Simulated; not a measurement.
Program: an electronic-structure code. Geometries: PBE0-D4/def2-TZVP. ΔE: electronic, gas phase. CBS: MP2 limit from def2 TZ/QZ plus the TZ coupled-cluster correction, frozen cores. This one scheme is used for every species. DFT in def2-TZVPP. B3LYP here is the variant with VWN-RPA as its local correlation; programs differ in this. One conformer a species, not always the lowest.

Consider the ligand exchange at the Si–C bond: `N=C[Si](N)(O)F` + NH₃ → `N[Si](N)(O)F` + `C=N`.

`N=C[Si](N)(O)F`:

Z-matrix (Å, degrees):
```
Si
C 1 1.885
O 1 1.622 2 103.9
N 1 1.687 2 116.7 3 122.2
F 1 1.596 2 105.4 3 -120.5
N 2 1.273 1 115.4 3 1.9
H 2 1.099 1 122.8 3 -178.0
H 3 0.968 1 110.4 2 -7.2
H 4 1.005 1 123.1 2 100.9
H 4 1.005 1 122.0 2 -94.3
H 6 1.021 2 112.7 1 179.9
```

NH₃:

```xyz
4

N     0.021    0.200   -0.197
H    -0.286   -0.681   -0.589
H     0.908    0.029    0.261
H    -0.643    0.452    0.525
```

`N[Si](N)(O)F`:

Cartesian coordinates in Å:
```
N -0.321 -0.412 1.469
Si -0.151 0.272 -0.061
N 0.234 -0.949 -1.171
O 0.897 1.507 0.177
F -1.462 0.934 -0.708
H -0.791 -1.289 1.611
H -0.239 0.136 2.308
H -0.066 -0.897 -2.129
H 1.042 -1.536 -1.052
H 0.857 2.233 -0.446
```

`C=N`:

Z-matrix (Å, degrees):
```
C
N 1 1.261
H 1 1.096 2 124.9
H 1 1.092 2 118.8 3 -180.0
H 2 1.021 1 111.0 3 -0.0
```

Question: Is it downhill or uphill in electronic energy at CCSD(T)/CBS, and by how much? (Estimate.)

Answer: Computed: Downhill: ΔE = -71.6 kJ/mol.

Question: What do these levels give: PBE-D4, r2SCAN0-D4, CAM-B3LYP-D4, BLYP, r2SCAN, B3LYP, r2SCANh, r2SCAN0, RPA@PBE/def2-TZVPP, CCSD/def2-SVP, CCSD(T)/def2-SVP, HF/def2-QZVPP? (An estimate is asked.)

Answer: The calculation gave: PBE-D4 -61.1, r2SCAN0-D4 -74.5, CAM-B3LYP-D4 -74.5, BLYP -69.0, r2SCAN -71.3, B3LYP -74.0, r2SCANh -73.1, r2SCAN0 -75.4, RPA@PBE/def2-TZVPP -70.3, CCSD/def2-SVP -70.5, CCSD(T)/def2-SVP -67.3, HF/def2-QZVPP -89.3 kJ/mol.

Largest T1 diagnostic among the species: 0.012.

In def2-TZVPP, CCSD(T) changes the Hartree–Fock value by +17.3 kJ/mol (the triples alone add +3.4 kJ/mol) and MP2 changes it by +15.8 kJ/mol. At CCSD(T), def2-SVP lies +4.3 kJ/mol from the extrapolated value and def2-TZVPP −0.0 kJ/mol. From PBE to PBE0 (25 % exact exchange), in def2-TZVPP and without D4, ΔE moves by −6.5 kJ/mol.

Wall times of runs on species here (4 to 11 atoms): PBE-D4/def2-TZVPP single point (4 runs), 1.1 to 2.8 s each on 2 to 4 threads; CAM-B3LYP-D4/def2-TZVPP single point (4 runs), 0.56 to 3.9 s each on 2 to 4 threads; B3LYP-D4/def2-TZVPP single point (4 runs), 0.83 to 5.5 s each on 2 to 4 threads; CCSD(T)/def2-QZVPP single point (2 runs), 10 to 21 s each on 2 threads; MP2/def2-QZVPP single point (2 runs), 17 to 27 s each on 4 threads; CCSD(T)/def2-TZVPP single point (4 runs), 1.6 s to 5.2 min each on 2 to 4 threads. They ran on AMD EPYC 7R13 or Arm Neoverse V1 (where recorded). Some hosts were shared, and the program was a development build.
